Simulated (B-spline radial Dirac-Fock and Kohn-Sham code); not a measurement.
## Compton profile of Th⁺

System: Th⁺, [Rn] 7s2 7p1 (an excited configuration).

The run's input, task.json:

```json
{"items": [{
  "Z": 90,
  "q": 1,
  "cfg": [[1, 0, 2], [2, 0, 2], [2, 1, 6], [3, 0, 2], [3, 1, 6], [3, 2, 10], [4, 0, 2], [4, 1, 6], [4, 2, 10], [4, 3, 14], [5, 0, 2], [5, 1, 6], [5, 2, 10], [6, 0, 2], [6, 1, 6], [7, 0, 2], [7, 1, 1]],
  "A": 232,
  "rrms": 5.7848,
  "do": ["scatter"],
  "s": [0.0, 0.04, 0.05, 0.07, 0.09, 0.11, 0.14, 0.18, 0.22, 0.28, 0.36, 0.46, 0.58, 0.73, 0.93, 1.18, 1.49, 1.89, 2.39, 3.02, 3.83, 4.85, 6.14],
  "pz": [0, 0.1, 0.15, 0.21, 0.31, 0.46, 0.67, 0.98, 1.4, 2.1, 3.1, 4.5, 6.6, 9.6, 14.0, 21.0, 30.0, 44.0, 65.0, 94.0, 140.0],
  "hv_scatter": [1000, 5000, 10000, 30000, 100000, 200000, 500000, 1000000]
}]}
```

Launch: `python xray_run.py task.json out`

Level of theory: the impulse approximation on relativistic Hartree-Fock (Dirac-Fock) wave functions, averaged over the configuration; a radial atomic solver. pz is in atomic units of momentum; subshell profiles are per electron, for a selection of subshells; open shells are spread over both j values by their weights.

```
  pz   J total   J 3d5/2   J 4d3/2   J 7s1/2   J 7p3/2
0.21     12.40    0.0259    0.0611     0.945      1.03
0.31     11.32    0.0259    0.0611     0.574     0.798
0.46     9.904    0.0259    0.0611     0.218     0.373
0.67     8.735    0.0259    0.0611     0.101    0.0826
0.98     7.514    0.0259    0.0611    0.0857    0.0477
 1.4     6.133    0.0259    0.0611    0.0258    0.0238
 2.1     4.971    0.0259    0.0610   0.00820   0.00338
 3.1     3.694    0.0259    0.0598   0.00375   0.00243
 4.5     2.611    0.0258    0.0543  0.000845  0.000454
 6.6     1.893    0.0255    0.0367  0.000479  0.000253
 9.6     1.126    0.0240    0.0128  9.63e-05  6.06e-05
  14    0.5876    0.0187   0.00270  5.65e-05  2.59e-05
  21    0.2677   0.00896   0.00213  8.98e-06  7.21e-06
  30    0.1188   0.00257  0.000888  6.25e-06  1.76e-06
  44   0.04394  0.000344  0.000140    < 1e-6  1.24e-06
  65   0.01488  2.44e-05  1.14e-05    < 1e-6    < 1e-6
  94  0.005201  1.37e-06    < 1e-6    < 1e-6    < 1e-6
 140  0.001512    < 1e-6    < 1e-6    < 1e-6    < 1e-6
```

Problem. What is the peak value J(0), and which subshell contributes most to it?

Solution. J(0) = 13.63. The 7s1/2 subshell gives the largest part, 21 %.

Mean momentum ⟨p⟩ by subshell (a.u.): 1s1/2 107, 2s1/2 38.0, 2p1/2 49.4, 2p3/2 40.3, 3s1/2 18.9, 3p1/2 22.5, 3p3/2 19.8, 3d3/2 23.8, 3d5/2 22.9, 4s1/2 10.1, 4p1/2 11.3, 4p3/2 10.2, 4d3/2 11.4, 4d5/2 11.1, 4f5/2 12.0, 4f7/2 11.9, 5s1/2 4.91, 5p1/2 5.28, 5p3/2 4.76, 5d3/2 4.78, 5d5/2 4.62, 6s1/2 2.14, 6p1/2 2.18, 6p3/2 1.92, 7s1/2 0.787, 7p1/2 0.749, 7p3/2 0.691.

Values without a named source are computed, but for edge energies of neutral atoms, which are taken from tables.
